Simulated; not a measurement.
Bh2+, configuration [Rn] 5f14 6d4 7s1 (the NIST ground configuration). Calculated with a radial shooting solver on a logarithmic mesh with Libxc functionals: Dirac Kohn-Sham, relativistic LDA (MacDonald-Vosko exchange, VWN5 correlation), spin-unpolarised, spherical densities, finite nucleus; open shells fill j = l - 1/2 first; Fermi nuclear charge, rms radius 5.97 fm (estimated from 0.836 A^(1/3) + 0.57 fm). Some entries of the table are withheld. Estimate them.

orbital,occ.,eigenvalue (eV),<r^2> (bohr^2)
1s1/2,2,-167782.4,(1)
2s1/2,2,-33373.05,0.002394
2p1/2,2,-32431.79,0.001575
2p3/2,4,-24199.73,0.002723
3s1/2,2,-8839.597,0.01566
3p1/2,2,(2),0.01377
3p3/2,4,(3),0.01973
3d3/2,4,-5720.670,0.01449
3d5/2,6,-5361.607,0.01603
4s1/2,2,-2464.534,0.07065
4p1/2,2,(4),0.06893
4p3/2,4,(5),0.09349
4d3/2,4,-1361.358,0.08940
4d5/2,6,-1267.283,0.09658
4f5/2,6,-822.8257,0.08420
4f7/2,8,-795.5737,0.08740
5s1/2,2,-617.5207,0.2784
5p1/2,2,-524.0757,0.2916
5p3/2,4,-371.2611,0.3951
5d3/2,4,-235.0785,0.4578
5d5/2,6,-212.7930,0.4972
6s1/2,2,(6),1.252
6p1/2,2,-83.1818,1.482
5f5/2,6,-56.1070,0.7954
6p3/2,4,-55.7419,2.198
5f7/2,8,-52.0124,0.8403
7s1/2,1,-22.6880,(7)
6d3/2,4,(8),4.238
6d5/2,0,(9),4.790

Answer. 
(1) 1s1/2 <r^2> (bohr^2): 0.0001672
(2) 3p1/2 eigenvalue (eV): -8391.102
(3) 3p3/2 eigenvalue (eV): -6418.371
(4) 4p1/2 eigenvalue (eV): -2249.387
(5) 4p3/2 eigenvalue (eV): -1697.144
(6) 6s1/2 eigenvalue (eV): -114.0399
(7) 7s1/2 <r^2> (bohr^2): 7.510
(8) 6d3/2 eigenvalue (eV): -22.5827
(9) 6d5/2 eigenvalue (eV): -20.6282

Time and hardware: the calculation behind this needed 0.19 s (wall time) on one thread (processor not recorded).
